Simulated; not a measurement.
`[OH][AlH][CH2][GeH3]` + `COB(F)Cl` → `[OH][AlH][O]B(F)Cl` + `C[CH2][GeH3]`  (redistribution)

Program: an electronic-structure code. Geometries: PBE0-D4/def2-TZVP. ΔE: electronic, gas phase. CCSD(T)/CBS is the MP2 limit (def2-TZVPP, def2-QZVPP) plus CCSD(T) − MP2 in def2-TZVPP, frozen cores. DFT in def2-TZVPP. B3LYP here is the variant with VWN-RPA as its local correlation; programs differ in this. For Ge outer-core shells are correlated without core-valence functions, which leaves a few kJ/mol of doubt a bond. Scalar relativity is left out up to krypton. One conformer a species, not always the lowest.

```json
{"level": "PBE-QIDH", "ΔE (kJ/mol)": "-184.4"}
{"level": "B3LYP", "ΔE (kJ/mol)": "-184.2"}
{"level": "r2SCAN0", "ΔE (kJ/mol)": "-185.2"}
{"level": "CAM-B3LYP", "ΔE (kJ/mol)": "-186.6"}
{"level": "RPA@PBE/def2-TZVPP", "ΔE (kJ/mol)": "-178.7"}
{"level": "MP2/def2-SVP", "ΔE (kJ/mol)": "-188.5"}
{"level": "HF/def2-TZVPP", "ΔE (kJ/mol)": "-196.4"}
{"level": "MP2/CBS(def2)", "ΔE (kJ/mol)": "-191.6"}
```

Question: What does CCSD(T)/CBS give? (Best estimate.)

Answer: the program gave: -185.9 kJ/mol. The listed levels differ from it by 1.5, 1.7, 0.7, -0.7, 7.2, -2.6, -10.5, -5.7 kJ/mol.

Largest T1 diagnostic among the species: 0.012.

In def2-TZVPP, CCSD(T) changes the Hartree–Fock value by +11.7 kJ/mol (the triples alone add +3.1 kJ/mol) and MP2 changes it by +6.1 kJ/mol. From PBE to PBE0 (25 % exact exchange), in def2-TZVPP and without D4, ΔE moves by −6.0 kJ/mol.

CCSD(T)/CBS has its own doubt, a few kJ/mol and more with outer-core shells, so smaller differences from it don't rank the levels.

Wall times of runs on species here (8 to 11 atoms): PBE0-D4/def2-TZVPP single point (4 runs), 1.9 to 3.2 s each; MP2/def2-QZVPP single point (3 runs), 12 to 22 s each; PBE0-D4/def2-TZVP relaxation (4 runs), 13 s to 2.3 min each; PBE0-D4/def2-TZVP vibrational analysis (4 runs), 92 s to 2.1 min each. They ran on 2 to 4 threads of Arm Neoverse V2 (where recorded). Some hosts were shared, and the program was a development build.
